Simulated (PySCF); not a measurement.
Vertical excitations of a molecule C3H4N2 from TDDFT-PBE/def2-SVPD in PySCF, as energy in eV (oscillator strength): 6.34 (0.003), 6.38 (0.003), 6.41 (0.032), 6.59 (0.000), 6.90 (0.001), 6.94 (0.085), 7.14 (0.014), 7.38 (0.018), 7.42 (0.003), 7.45 (0.009). Lowest triplet (TDA): 4.76 eV. Coordinates come from a B3LYP-D3(BJ)/def2-SVP optimisation. The values are those of a single conformer.

**Question.** Which molecule gave these data?
A. C/C=N/C#N
B. c1c[nH]cn1
C. C/N=C\C#N
D. c1cn[nH]c1

**Answer.** D, c1cn[nH]c1
